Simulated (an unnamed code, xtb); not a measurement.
**Ranking isomers of C4H5NOSe**

7 gas-phase structures of C4H5NOSe, from a drawn sample of its isomers (lower ones may exist). Each was relaxed with GFN2-xTB; where two conformers were screened, the lower at r2SCAN-D4/def2-SVP//GFN2-xTB is listed:

A. `COc1cnc[se]1`, a singlet
B. `Cc1n[se]cc1O`, a singlet
C. `C[Se]c1cocn1`, a singlet
D. `COc1cn[se]c1`, a singlet
E. `O=CNC1=CC[Se]1`, a singlet
F. `COc1ncc[se]1`, a singlet
G. `OCc1cc[se]n1`, a singlet

Question: Make a reasoned guess at their ranking by r2SCAN-D4/def2-SVP//GFN2-xTB single-point energy.

Answer: Calculated order at r2SCAN-D4/def2-SVP//GFN2-xTB: B (0.0), F (0.2), C (2.9), G (7.2), E (8.2), A (10.0), D (13.0) kcal/mol. Less than 1 kcal/mol parts B and F; G and E, so the order within those pairs means little.

Energies above the lowest of each column, in kcal/mol; the last columns are at r2SCAN-D4/def2-SVP geometries and were run for some of them only (a dash: not run or not comparable):

| structure | GFN2-xTB | HF/STO-3G | r2SCAN-D4/def2-SVP//GFN2-xTB | r2SCAN-D4/def2-SVP | CCSD(T)/def2-SVP + ΔMP2/def2-TZVPP |
| --- | --- | --- | --- | --- | --- |
| B | 0.0 | 15.2 | 0.0 | 0.0 | 0.0 |
| F | 0.3 | 7.0 | 0.2 | 0.7 | 4.1 |
| C | 0.0 | 0.0 | 2.9 | 3.1 | 5.8 |
| G | 11.7 | 22.6 | 7.2 | 7.2 | 3.9 |
| E | 17.8 | 42.6 | 8.2 | 7.5 | – |
| A | 7.4 | 13.9 | 10.0 | – | – |
| D | 7.4 | 17.8 | 13.0 | – | – |

CCSD(T)/def2-SVP + ΔMP2/def2-TZVPP puts B lowest of those it was run on; HF/STO-3G picks C. CCSD(T)/def2-SVP + ΔMP2/def2-TZVPP orders those it was run on as B (0.0), G (3.9), F (4.1), C (5.8) kcal/mol. Less than 1 kcal/mol parts G and F, so the order within that pair means little. Some further structures that were screened fall inside this span and aren't listed. Flexible structures stand in one conformer each, not always the lowest. Frequencies (GFN2-xTB) were run for B, C, F, G alone. The ΔMP2 step shifts differences by up to 5.2 kcal/mol, which makes them less sure. ΔMP2 is the change of the MP2 energy from the smaller to the larger basis.

Over these structures GFN2-xTB departs from r2SCAN-D4/def2-SVP//GFN2-xTB by 3.8 kcal/mol on average once a common shift is removed. The r2SCAN-D4/def2-SVP//GFN2-xTB energy: about 2.2 s on a shared host (unnamed code, xtb 6.7.1).

Hardware used for the timed runs behind this: 4 threads of Arm Neoverse V1. The machines were shared, and the unnamed code was a development build.
